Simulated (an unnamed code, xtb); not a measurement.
One start, two levels: CH9NSi2 (intended: SMILES [SiH3]CN[SiH3]), H7 moved onto C2.

```xyz
13

Si    -1.0026     1.6223    -1.3160
C      0.1059     0.2902    -0.6110
N     -0.3820    -0.1100     0.7080
Si     0.6201    -1.4650     1.3339
H     -0.5141     2.0098    -2.6475
H     -2.3756     1.1078    -1.4268
H     -0.1168     1.2443    -0.0683
H      1.1427     0.6894    -0.5465
H      0.0796    -0.5708    -1.3142
H     -0.2354     0.6901     1.3659
H      0.4953    -2.6256     0.4392
H      2.0285    -1.0473     1.4050
H      0.1543    -1.8354     2.6783
```
Charge 0, spin multiplicity 1.

With GFN2-xTB in xtb the first stationary point (minimum) lies 538.7 kJ/mol below the start; the intended bonds are there; point group C1.

**Question.** What does B3LYP (VWN5)/def2-TZVP, restricted (unnamed code) give from the same start?

**Answer.** The same connectivity: the first stationary point (minimum) lies 511.2 kJ/mol below the start; the intended bonds are there; point group C1.
Distances (Å): Si1–C2 1.894, Si1–H5 1.485, Si1–H6 1.482, Si1–H7 1.486, C2–N3 1.465, C2–H8 1.100, C2–H9 1.095, N3–Si4 1.725, N3–H10 1.009, Si4–H11 1.484, Si4–H12 1.491, Si4–H13 1.482; angles (°): C2–Si1–H5 110.4, C2–Si1–H6 110.7, C2–Si1–H7 108.9, H5–Si1–H6 109.4, H5–Si1–H7 108.8, H6–Si1–H7 108.6, Si1–C2–N3 111.7, Si1–C2–H8 109.8, Si1–C2–H9 107.5, N3–C2–H8 113.0, N3–C2–H9 108.8, H8–C2–H9 105.8, C2–N3–Si4 123.7, C2–N3–H10 113.7 (the first ones only).  Bonds are judged by distance (1.2 times the sum of covalent radii, 1.32 for bridging hydrogen, 1.5 where pieces are held stiffly; atoms across a flat four-ring of two O, N, S or halogen bridges, and doubly bridged s-block atoms, are not joined).
